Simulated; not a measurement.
Input: A basis named .json is the Basis Set Exchange file of that set.

Input:
```yaml
crystal:
  periodic: [false, false, false]
  atoms:
    - {symbol: Si, position_ang: [-0.00185614, -0.01051912, 1.30157599]}
    - {symbol: Br, position_ang: [1.05563279, -1.54255219, -0.27129398]}
    - {symbol: Br, position_ang: [-1.05489034, 1.54675983, -0.24933642]}
basis:
  gaussian:
    orbitals: def2-TZVPP
    fitting: {mean_field: def2-universal-jkfit, correlation: def2-TZVPP-RIFIT.json}
total_charge: -1
magnetization: {spin_polarized: true, initial_magnetization: 1}
correlation: {method: mp2, electrons: outside_noble_gas}
```

Task: Predict the final energy.

Result: -5434.29919 Eh (RI-MP2/def2-TZVPP). The basis has 138 functions.
